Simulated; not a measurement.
Species: Tc3+. Configuration: [Kr] 4d3 5s1 (not the ground configuration).

Method: Dirac Kohn-Sham, exchange-only B88, spin-unpolarised, spherical densities, finite nucleus; open shells fill j = l - 1/2 first; Fermi nuclear charge, rms radius 4.4112 fm; computed with a radial shooting solver on a logarithmic mesh with Libxc functionals.

Energy parts (Ry):
total: -8565.11918
kinetic: 8901.28214
electron-nucleus: -20601.02696
Hartree: 3386.33006
exchange: -251.70441

Orbitals (lengths in bohr, moments of r in powers of bohr; <r^-3> diverges for s and p1/2):
| orbital | occ. | eigenvalue (Ry) | <r^-3> | <1/r> | <r^2> |
|---|---|---|---|---|---|
| 1s1/2 | 2 | -1535.842 | - | 44.71 | 0.001586 |
| 2s1/2 | 2 | -221.2905 | - | 10.20 | 0.02632 |
| 2p1/2 | 2 | -204.2835 | - | 10.18 | 0.01983 |
| 2p3/2 | 4 | -195.5873 | 2595 | 9.669 | 0.02118 |
| 3s1/2 | 2 | -40.63183 | - | 3.507 | 0.1976 |
| 3p1/2 | 2 | -34.09729 | - | 3.408 | 0.1949 |
| 3p3/2 | 4 | -32.64232 | 440.2 | 3.285 | 0.2049 |
| 3d3/2 | 4 | -21.07767 | 65.05 | 3.103 | 0.1891 |
| 3d5/2 | 6 | -20.79780 | 61.86 | 3.071 | 0.1923 |
| 4s1/2 | 2 | -7.85203 | - | 1.313 | 1.236 |
| 4p1/2 | 2 | -5.91189 | - | 1.200 | 1.454 |
| 4p3/2 | 4 | -5.68449 | 69.00 | 1.165 | 1.525 |
| 4d3/2 | 3 | -2.76985 | 6.463 | 0.8946 | 2.554 |
| 4d5/2 | 0 | -2.74268 | 6.125 | 0.8867 | 2.593 |
| 5s1/2 | 1 | -2.11754 | - | 0.5084 | 7.370 |
| 5p1/2 | 0 | -1.65628 | - | 0.4424 | 9.650 |
| 5p3/2 | 0 | -1.62170 | 10.57 | 0.4332 | 10.02 |
| 5d3/2 | 0 | -0.99762 | 1.010 | 0.3217 | 18.84 |
| 5d5/2 | 0 | -0.99335 | 0.9670 | 0.3203 | 19.01 |
| 4f5/2 | 0 | -0.78003 | 0.07576 | 0.3124 | 17.75 |
| 4f7/2 | 0 | -0.77988 | 0.07546 | 0.3122 | 17.76 |

The highest occupied level is 5s1/2 at -28.811 eV. The configuration is held as typed, so some empty levels lie below it. Summed over all electrons, <r^2> = 30.21 bohr^2, which gives a Langevin (diamagnetic) susceptibility term of -23.9 x 10^-6 cm^3/mol. The density falls to 0.001 e/bohr^3 at r = 3.74 bohr. The electron density at the nucleus is 1.002e+05 e/bohr^3.

Cost: the run behind this took 0.18 s of wall time on one thread (processor not recorded).
